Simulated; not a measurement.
The input (input.yaml):

```yaml
crystal:
  lattice:
    - [7.67918, 0.0, 0.0]
    - [0.0, 7.67918, 0.0]
    - [0.0, 0.0, 19.79802]
  atoms:
    - { symbol: H, position: [0.40939201, 0.0, 0.0505101] }
    - { symbol: H, position: [0.09060797, 0.0, 0.0505101] }
    - { symbol: H, position: [0.90939198, 0.0, 0.0505101] }
    - { symbol: H, position: [0.59060795, 0.0, 0.0505101] }
    - { symbol: H, position: [0.40939201, 0.49999998, 0.0505101] }
    - { symbol: H, position: [0.09060797, 0.49999998, 0.0505101] }
    - { symbol: H, position: [0.90939198, 0.49999998, 0.0505101] }
    - { symbol: H, position: [0.59060795, 0.49999998, 0.0505101] }
    - { symbol: Si, position: [0.24999999, 0.0, 0.09422659] }
    - { symbol: Si, position: [0.74999997, 0.0, 0.09422659] }
    - { symbol: Si, position: [0.24999999, 0.49999998, 0.09422659] }
    - { symbol: Si, position: [0.74999997, 0.49999998, 0.09422659] }
    - { symbol: Si, position: [0.24999999, 0.24999999, 0.16279406] }
    - { symbol: Si, position: [0.74999997, 0.24999999, 0.16279406] }
    - { symbol: Si, position: [0.24999999, 0.74999997, 0.16279406] }
    - { symbol: Si, position: [0.74999997, 0.74999997, 0.16279406] }
    - { symbol: Si, position: [0.0, 0.24999999, 0.23136152] }
    - { symbol: Si, position: [0.49999998, 0.24999999, 0.23136152] }
    - { symbol: Si, position: [0.0, 0.74999997, 0.23136152] }
    - { symbol: Si, position: [0.49999998, 0.74999997, 0.23136152] }
    - { symbol: Si, position: [0.0, 0.0, 0.29992898] }
    - { symbol: Si, position: [0.49999998, 0.0, 0.29992898] }
    - { symbol: Si, position: [0.0, 0.49999998, 0.29992898] }
    - { symbol: Si, position: [0.49999998, 0.49999998, 0.29992898] }
    - { symbol: Si, position: [0.24999999, 0.09690689, 0.36344544] }
    - { symbol: Si, position: [0.74999997, 0.09690689, 0.36344544] }
    - { symbol: Si, position: [0.24999999, 0.40309309, 0.36344544] }
    - { symbol: Si, position: [0.74999997, 0.40309309, 0.36344544] }
    - { symbol: F, position: [0.74999997, 0.01920551, 0.44438887] }
    - { symbol: F, position: [0.24999999, 0.48079447, 0.44438887] }
    - { symbol: F, position: [0.74999997, 0.48079447, 0.44438887] }
    - { symbol: C, position: [0.0, 0.48079447, 0.43327665], spin: 1.0 }
    - { symbol: F, position: [-0.24999999, 0.24999999, 0.42873074] }
    - { symbol: F, position: [0.1354294, 0.48011075, 0.48277655] }
magnetization:
  spin_polarized: true
basis:
  ecutwfc: 420.0
kpoints:
  mp_grid: { grid: [2, 2, 1] }
hamiltonian:
  xc: pbe
  pseudopotentials: { kind: paw, paw: { folder: soft_1 } }
scf:
  occupations: { method: gaussian, width: 0.05 }
  lower_state_search: "off"
relax:
  f_tol: 0.03
  max_steps: 60
  adjacent_minimum: "off"
  constraints: [{ sites: [0, 1, 2, 3, 4, 5, 6, 7, 8, 9, 10, 11] }]
```

Command:

```bash
$ dft run input.yaml --threads 4 --pin off --max-ram 10240MiB --backend cpu --events-out ev --progress --plain --runs-dir out
```

Hardware: 4 threads of Arm Neoverse V2 (shared host).

**Question.** Roughly how long does this run take, and how much memory?

**Answer.** 12 min, with a peak of 2.7 GiB, for 49 ionic steps.
